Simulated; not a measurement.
Results of a calculation; reference values are marked as such.
Species: Fr3+. Configuration: [Hg] 6p4. Code: a radial shooting solver on a logarithmic mesh with Libxc functionals. Model: Dirac Kohn-Sham, PBE, spin-unpolarised, spherical densities, point nucleus; open shells are shared between the two j in proportion to 2j + 1.

Normalised radial functions P(r) = r R(r) (large component), r in bohr:

```
   r/bohr * 6s1/2 (the largest magnitude, 0.921, reaches the edge; | marks zero)
 0.001905                             | *
   0.0022                             | *
 0.002561                             |  *
 0.002957                             |  *
 0.003443                             |  *
 0.004008                             |  *
 0.004629                             |  *
 0.005388                             |  *
 0.006223                             |  *
 0.007245                             |  *
 0.008434                             |  *
  0.00974                             |  *
  0.01134                             | *
   0.0131                             | *
  0.01524                             |*
  0.01775                             *
   0.0205                            *|
  0.02386                          *  |
  0.02756                         *   |
  0.03208                         *   |
  0.03705                        *    |
  0.04313                        *    |
  0.05021                         *   |
  0.05799                          *  |
  0.06751                             *
  0.07796                             | *
  0.09076                             |    *
   0.1057                             |      *
    0.122                             |      *
   0.1421                             |     *
   0.1641                             | *
    0.191                           * |
   0.2206                      *      |
   0.2568                   *         |
   0.2989                    *        |
   0.3452                       *     |
   0.4019                             |*
   0.4642                             |       *
   0.5404                             |            *
   0.6291                             |              *
   0.7265                             |          *
   0.8458                             |  *
   0.9768                      *      |
    1.137            *                |
    1.324     *                       |
    1.529  *                          |
     1.78   *                         |
    2.055        *                    |
    2.393              *              |
    2.763                   *         |
    3.217                        *    |
    3.745                           * |
    4.325                            *|
    5.035                             *
    5.815                             *
     6.77                             *
```

6s1/2: eigenvalue -54.450 eV, 5 radial nodes at r = 0.0170, 0.0690, 0.178, 0.395, 0.880 bohr, <r> = 1.71 bohr, 90 % of the charge inside 2.43 bohr.

Time and hardware: the run behind this took 0.3 s on one thread (processor not recorded).
